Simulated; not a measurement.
The numbers below are computed, except where a source is named.
All-electron atom: Ds I in [Hg] 5f14 6p5.75 6d9.25 7s1 (fractional occupations, a model configuration).

Level of theory: Dirac Kohn-Sham, PBE, spin-unpolarised, spherical densities, point nucleus; open shells fill j = l - 1/2 first (a radial shooting solver on a logarithmic mesh with Libxc functionals).

Energy parts (eV):
part                       energy
total                 -1229799.01
kinetic                1757373.68
electron-nucleus      -3409472.69
Hartree                 440807.06
exchange-correlation    -18507.06

Orbitals (lengths in bohr, moments of r in powers of bohr):
orbital  occ.  eigenvalue (eV)      <r^2>
1s1/2       2        -183489.0  0.0001481
2s1/2       2        -36951.68   0.002115
2p1/2       2        -35762.88   0.001384
2p3/2       4        -25929.55   0.002538
3s1/2       2        -9835.016    0.01398
3p1/2       2        -9309.579    0.01232
3p3/2       4        -6940.741    0.01832
3d3/2       4        -6199.133    0.01343
3d5/2       6        -5787.535    0.01495
4s1/2       2        -2772.585    0.06307
4p1/2       2        -2527.230    0.06165
4p3/2       4        -1857.536    0.08602
4d3/2       4        -1499.053    0.08194
4d5/2       6        -1389.478    0.08891
4f5/2       6        -918.4419    0.07673
4f7/2       8        -886.4659    0.07981
5s1/2       2        -700.2234     0.2463
5p1/2       2        -594.0468     0.2578
5p3/2       4        -405.5925     0.3573
5d3/2       4        -257.5298     0.4078
5d5/2       6        -230.7419     0.4438
6s1/2       2        -118.6652      1.057
6p1/2       2         -82.2633      1.236
5f5/2       6         -58.1642     0.6484
5f7/2       8         -52.8104     0.6819
6p3/2    3.75         -45.4750      1.893
7s1/2       1          -8.1823      7.898
6d3/2       4          -7.3765      3.961
6d5/2    5.25          -4.9501      4.899

The highest occupied level is 6d5/2 at -4.950 eV. Summed over all electrons, <r^2> = 80.06 bohr^2, which gives a Langevin (diamagnetic) susceptibility term of -63.4 x 10^-6 cm^3/mol. The density falls to 0.001 e/bohr^3 at r = 4.44 bohr.

Run on one thread of a shared host, so times are rough (Intel(R) Xeon(R) Platinum 8259CL CPU @ 2.50GHz): 0.41 s of CPU time, 0.41 s wall, 15 iterations on 2728 mesh points.
